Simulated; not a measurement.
All-electron atom: the scandium ion Sc3+ in [Ne] 3s1 3p6 4f1 (not the ground configuration). Calculated with a radial shooting solver on a logarithmic mesh with Libxc functionals: scalar-relativistic Kohn-Sham, r2SCAN, spin-polarised, spherical densities, finite nucleus; open shells are filled with parallel spins first; meta-GGA in the generalised Kohn-Sham scheme; Fermi nuclear charge, rms radius 3.5459 fm.

Unscreened Slater integrals over Kohn-Sham orbitals (eV). They are taken over the spin-up orbitals. Empty in this configuration: 3d.

integral,value
"F0(4f,4f)",5.6538
"F2(4f,4f)",3.0884
"F4(4f,4f)",2.0442
"F6(4f,4f)",1.5061
"F0(4f,3p)",7.1358
"F2(4f,3p)",1.0083
"G2(4f,3p)",0.27304
"G4(4f,3p)",0.17688
"F0(4f,3s)",7.1417
"G3(4f,3s)",0.16695
"F0(4f,2p)",7.1582
"F2(4f,2p)",0.097481
"G2(4f,2p)",0.0018318
"G4(4f,2p)",0.0011696
"F0(4f,3d)",7.1138
"F2(4f,3d)",1.2090
"F4(4f,3d)",0.47599
"G1(4f,3d)",0.63191
"G3(4f,3d)",0.36384
"G5(4f,3d)",0.24958
"F0(3p,3p)",22.573
"F2(3p,3p)",11.488
"F0(3p,3s)",23.145
"G1(3p,3s)",15.503
"F0(3p,2p)",30.441
"F2(3p,2p)",6.0152
"G0(3p,2p)",2.3966
"G2(3p,2p)",2.4740
"F0(3p,3d)",21.339
"F2(3p,3d)",10.489
"G1(3p,3d)",12.984
"G3(3p,3d)",8.0036
"F0(3s,3s)",23.775
"F0(3s,2p)",31.435
"G1(3s,2p)",2.5971
"F0(3s,3d)",21.863
"G2(3s,3d)",10.048
"F0(2p,2p)",81.115
"F2(2p,2p)",38.006
"F0(2p,3d)",27.459
"F2(2p,3d)",5.1048
"G1(2p,3d)",3.6178
"G3(2p,3d)",2.0455
"F0(3d,3d)",20.358
"F2(3d,3d)",9.9077
"F4(3d,3d)",6.2719

Derived for the open shells (J is the average intra-shell exchange parameter used in DFT+U). 4f: F4/F2 = 0.662, F6/F2 = 0.488, J = (286 F2 + 195 F4 + 250 F6)/6435 = 0.2577 eV.

Run time: the calculation behind this needed 0.2 s of wall time on one thread (processor not recorded).
